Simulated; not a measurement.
CH5AlClFOSi, SMILES `O[Si](F)([AlH2])CCl`, relaxed with RKS PBE-D4/def2-SVP in the Gaussian-basis code of the program from a rough embedded geometry. The force threshold is 0.03 eV/Å; the program also tests the step.

The species carries charge 0 and has multiplicity 1.

Start:

```xyz
11

O    -0.106    1.890    0.747
Si    0.305    0.527   -0.162
F     1.338    0.940   -1.468
Al    1.375   -1.030    1.312
C    -1.268   -0.238   -0.802
Cl   -0.903   -1.615   -1.826
H    -0.481    2.557    0.098
H     1.856   -2.429    0.715
H     1.657   -0.605    2.770
H    -1.849    0.540   -1.414
H    -1.924   -0.536    0.029
```

```tsv
step	energy (eV)	largest force (eV/Å)	largest move (Å)
1	-32849.4874	1.837	0.000
2	-32849.7133	1.055	0.194
3	-32849.7706	0.407	0.088
4	-32849.7919	0.327	0.121
5	-32849.8012	0.265	0.093
6	-32849.8089	0.211	0.135
7	-32849.8166	0.241	0.123
8	-32849.8385	0.343	0.196
9	-32849.8772	0.304	0.199
10	-32849.9169	0.340	0.195
11	-32849.9958	0.323	0.196
12	-32850.0680	0.286	0.195
13	-32850.1174	0.221	0.195
14	-32850.1271	0.163	0.090
15	-32850.1312	0.049	0.027
16	-32850.1324	0.068	0.028
17 (rejected)	-32850.1306	0.389	0.045
18	-32850.1332	0.013	0.022
19	-32850.1337	0.021	0.036
```

End:

```xyz
11

O    -0.060    2.132    0.731
Si    0.353    0.755   -0.130
F     1.067    1.251   -1.537
Al    1.292   -1.222    0.999
C    -1.240   -0.193   -0.740
Cl   -0.812   -1.955   -0.378
H    -0.329    2.908    0.205
H     2.492   -2.033    0.315
H     0.855   -1.510    2.514
H    -1.461   -0.150   -1.824
H    -2.158    0.016   -0.156
```

It took 30 s on 4 threads of a server CPU on a shared host, with 0.24 GiB of host memory at the peak.

Hardware used for the timed runs behind this: 4 threads of Arm Neoverse V1 (where recorded). Some machines were shared with other jobs. The program was a development build.
